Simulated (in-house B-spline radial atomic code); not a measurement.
Inner levels of flerovium as electrons are removed. A shift is the extra binding of the orbital against the neutral atom ([Rn] 5f14 6d10 7s2 7p2). The density at the nucleus is averaged over the nuclear charge. Computed with a B-spline radial code for spherical atoms: Dirac-Hartree-Fock, average of the configuration, finite nuclei.

For ions that NIST doesn't list, the configuration is carried over from the isoelectronic series.

```tsv
ion	configuration	shift of 4d5/2 (eV)	shift of 1s1/2 (eV)	shift of 4d3/2 (eV)	radius of 4d5/2 (bohr)	radius of 1s1/2 (bohr)	radius of 4d3/2 (bohr)	Σ<r²> (bohr²)	change of density at nucleus (bohr⁻³)
Fl52+	[Kr] 4d10 4f14 5s2	1992.52	2219.46	2000.52	0.25585	0.0094841	0.24525	2.7523	-11109.6
Fl53+	[Kr] 4d10 4f14 5s1	2058.8	2304.04	2067.39	0.25534	0.009484	0.24481	2.558	-82905.2
Fl54+	[Kr] 4d10 4f14	2125.49	2389.39	2134.68	0.25482	0.009484	0.24437	2.3665	-156128
Fl55+	[Kr] 4d10 4f13	2214.09	2498.92	2224.84	0.25357	0.009484	0.24324	2.281	-152617
Fl56+	[Kr] 4d10 4f12	2303.53	2609.87	2315.86	0.25232	0.009484	0.24212	2.1978	-149011
Fl57+	[Kr] 4d10 4f11	2393.81	2722.25	2407.74	0.25108	0.009484	0.241	2.1167	-145311
Fl58+	[Kr] 4d10 4f10	2484.94	2836.05	2500.48	0.24985	0.0094841	0.23988	2.0376	-141516
Fl59+	[Kr] 4d10 4f9	2576.89	2951.27	2594.07	0.24862	0.0094841	0.23878	1.9605	-137625
Fl60+	[Kr] 4d10 4f8	2669.69	3067.91	2688.52	0.24741	0.0094841	0.23767	1.8854	-133640
Fl61+	[Kr] 4d10 4f7	2763.31	3185.98	2783.82	0.2462	0.0094841	0.23657	1.812	-129557
Fl62+	[Kr] 4d10 4f6	2857.77	3305.46	2879.96	0.245	0.0094842	0.23548	1.7405	-125380
Fl63+	[Kr] 4d10 4f5	2953.05	3426.36	2976.95	0.2438	0.0094842	0.23439	1.6707	-121107
Fl64+	[Kr] 4d10 4f4	3049.16	3548.68	3074.79	0.24262	0.0094842	0.23331	1.6025	-116737
Fl65+	[Kr] 4d10 4f3	3146.1	3672.41	3173.46	0.24144	0.0094843	0.23223	1.536	-112271
Fl66+	[Kr] 4d10 4f2	3243.86	3797.56	3272.98	0.24027	0.0094843	0.23116	1.471	-107710
Fl67+	[Kr] 4d10 4f1	3342.44	3924.13	3373.33	0.23911	0.0094843	0.2301	1.4075	-103053
Fl68+	[Kr] 4d10	3441.84	4052.11	3474.52	0.23796	0.0094844	0.22904	1.3455	-98298.5
Fl69+	[Kr] 4d9	3539.4	4191.2	3573.56	0.2368	0.0094844	0.22799	1.2744	-91790.3
Fl70+	[Kr] 4d8	3637.57	4331.55	3673.22	0.23578	0.0094844	0.22705	1.2045	-85188.8
Fl71+	[Kr] 4d7	3736.37	4473.16	3773.52	0.23476	0.0094844	0.22612	1.1357	-78496
```

Cost: 21 timed runs behind this took 0.44 to 2.2 s of wall time each (median 0.86 s), on one thread (processor not recorded).
